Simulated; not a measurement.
All-electron atom: Np90+ in [He] 2s1. All-electron calculation, Dirac Kohn-Sham, relativistic LDA (MacDonald-Vosko exchange, VWN5 correlation), spin-unpolarised, spherical densities, finite nucleus; Fermi nuclear charge, rms radius 5.7436 fm. Program: a radial shooting solver on a logarithmic mesh with Libxc functionals.

Normalised radial functions P(r) = r R(r) (large component), r in bohr:

r,1s1/2,2s1/2
0.0007777,2.4541,1.0462
0.001029,2.9510,1.2512
0.001362,3.5204,1.4813
0.001802,4.1571,1.7302
0.002384,4.8440,1.9843
0.003129,5.5269,2.2128
0.00414,6.1895,2.3899
0.005477,6.7262,2.4490
0.007247,7.0246,2.3103
0.009589,6.9608,1.8806
0.01269,6.4347,1.0773
0.01665,5.4607,-0.0847
0.02204,4.0934,-1.5758
0.02916,2.6158,-3.0818
0.03858,1.3535,-4.1464
0.05104,0.5297,-4.3225
0.067,0.1496,-3.5330
0.08864,0.0252,-2.1504
0.1173,0.0022,-0.9096
0.1552,0.0001,-0.2412

1s1/2: eigenvalue -131296 eV, 0 radial nodes, <r> = 0.0135 bohr, 90 % of the charge inside 0.0249 bohr. 2s1/2: eigenvalue -33469 eV, 1 radial node at r = 0.0164 bohr, <r> = 0.0536 bohr, 90 % of the charge inside 0.0846 bohr.

Run time: the calculation behind this took 0.02 s of wall time on one thread (processor not recorded).
